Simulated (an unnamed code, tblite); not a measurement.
Cost and result up the ladder for cis-Mo(NH3)2(CO)4 (C₄H₆MoN₂O₄) (17 atoms). Total charge 0; singlet. Geometry: PBE-D4/def2-SVP.

```xyz
17

Mo    0.0897    0.3534    0.2223
N    -1.0497   -1.6656    0.5875
H    -1.8593   -1.4482    1.1829
H    -0.4873   -2.3491    1.1098
H    -1.4268   -2.1580   -0.2343
C     1.0431    2.0263   -0.1418
O     1.6142    3.0289   -0.3604
N     0.5073   -0.4714   -1.9346
H     1.4669   -0.1979   -2.1825
H    -0.1029   -0.0423   -2.6414
H     0.4565   -1.4896   -2.0788
C    -0.2760    0.9879    2.0398
O    -0.4953    1.3680    3.1292
C     1.8419   -0.3977    0.9277
O     2.8601   -0.7481    1.3838
C    -1.6155    1.2930   -0.3618
O    -2.5668    1.9103   -0.6472
```

unnamed code; hardware A = 2 threads of AMD EPYC 7R13 on a shared host; B = 2 threads of AMD EPYC 7R13 on a shared host and a share (18 GiB) of an NVIDIA H100 80GB HBM3; xTB runs through tblite. Times are rough, summed over both states, and most runs start from the orbitals of an earlier one. B2PLYP/def2-TZVP serves as the yardstick here, not as an exact answer. Differences are given only for rows in sets of like size (and for xTB, whose basis is part of the method), since another set adds its own error. The other state is a triplet at its own geometry.

In the def2 sets Mo takes a core potential, while STO-3G treats all electrons; there is no spin–orbit coupling. The xTB rows come from tblite. LC-ωPBE has ω = 0.4 bohr⁻¹. Correlated methods freeze 10 core orbitals; core or outer-core shells of Mo are correlated, in sets that lack core-valence functions. The name describes the singlet; other states may take another shape.

Correlated methods converge slowly with the basis.

xTB has no spin-polarisation term.

```json
{"level": "GFN2-xTB", "functions": "55", "wall time": "–", "triplet − singlet (eV)": "2.31", "difference from B2PLYP/def2-TZVP (eV)": "-0.06", "remarks": "–"}
{"level": "GFN1-xTB", "functions": "61", "wall time": "–", "triplet − singlet (eV)": "2.18", "difference from B2PLYP/def2-TZVP (eV)": "-0.19", "remarks": "–"}
{"level": "HF/STO-3G [A]", "functions": "83", "wall time": "8.2 s", "triplet − singlet (eV)": "0.89", "difference from B2PLYP/def2-TZVP (eV)": "–", "remarks": "–"}
{"level": "PBE-D4/def2-TZVP [B]", "functions": "386", "wall time": "16 s", "triplet − singlet (eV)": "2.15", "difference from B2PLYP/def2-TZVP (eV)": "-0.23", "remarks": "–"}
{"level": "r2SCAN-D4/def2-TZVP [B]", "functions": "386", "wall time": "17 s", "triplet − singlet (eV)": "2.15", "difference from B2PLYP/def2-TZVP (eV)": "-0.23", "remarks": "–"}
{"level": "RPA@PBE/def2-TZVP [B]", "functions": "386", "wall time": "19 s", "triplet − singlet (eV)": "2.24", "difference from B2PLYP/def2-TZVP (eV)": "-0.13", "remarks": "test for broken spin undecided (singlet)"}
{"level": "PBE0-D4/def2-TZVP (with forces) [B]", "functions": "386", "wall time": "23 s", "triplet − singlet (eV)": "2.20", "difference from B2PLYP/def2-TZVP (eV)": "-0.17", "remarks": "–"}
{"level": "B2PLYP/def2-TZVP [B]", "functions": "386", "wall time": "24 s", "triplet − singlet (eV)": "2.37", "difference from B2PLYP/def2-TZVP (eV)": "0.00", "remarks": "test for broken spin undecided (singlet)"}
{"level": "LC-ωPBE/def2-TZVP (with forces) [B]", "functions": "386", "wall time": "28 s", "triplet − singlet (eV)": "2.13", "difference from B2PLYP/def2-TZVP (eV)": "-0.24", "remarks": "–"}
{"level": "r2SCANh-D4/def2-TZVP [B]", "functions": "386", "wall time": "33 s", "triplet − singlet (eV)": "2.16", "difference from B2PLYP/def2-TZVP (eV)": "-0.22", "remarks": "–"}
```
